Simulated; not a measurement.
Cf38+, 60 electrons, occupied as [Kr] 4d10 4f13.75 5p0.25 (fractional occupations, a model configuration). Calculated with a radial shooting solver on a logarithmic mesh with Libxc functionals: Dirac Kohn-Sham, LDA (Slater exchange, Perdew-Wang correlation), spin-unpolarised, spherical densities, finite nucleus; open shells fill j = l - 1/2 first; Fermi nuclear charge, rms radius 5.84 fm (estimated from 0.836 A^(1/3) + 0.57 fm).

Radial electron density D(r) = 4 pi r^2 rho(r):

r (bohr)   D(r) (e/bohr)
0.0007593          22.93
0.000863           26.97
0.0009808          31.61
0.001115           36.92
0.001277           43.35
0.001452           50.19
0.00165            57.81
0.001875           66.23
0.002131           75.40
0.002442           85.88
0.002775           96.27
0.003154           107.0
0.003585           117.7
0.004107           128.6
0.004668           138.0
0.005305           146.1
0.006029           152.4
0.006853           156.3
0.007851           157.6
0.008923           156.2
0.01014            152.5
0.01153            147.3
0.01321            141.6
0.01501            137.6
0.01706            136.6
0.01939            139.8
0.02204            147.7
0.02525            160.3
0.02869            173.6
0.03261            185.0
0.03706            190.9
0.04246            188.9
0.04826            179.5
0.05485            166.9
0.06234            157.0
0.07085            155.0
0.08118            163.5
0.09226            176.7
0.1049             186.0
0.1192             183.1
0.1365             164.7
0.1552             140.6
0.1764             122.2
0.2005             117.5
0.2278             124.3
0.261              131.9
0.2967             127.3
0.3372             107.6
0.3832             78.15
0.4391             46.66
0.499              24.19
0.5672             10.58
0.6446             3.897
0.7326             1.211
0.8394            0.2889
0.954            0.06139
1.084            0.01028
1.232           0.001273

D(r) has 4 maxima, at r = 0.00779, 0.0386, 0.109, 0.267 bohr, and minima at 0.0165, 0.0681, 0.196 bohr, inside which lie 2.11, 10.83, 30.68 electrons.

The run behind this took 0.12 s on one thread (processor not recorded).
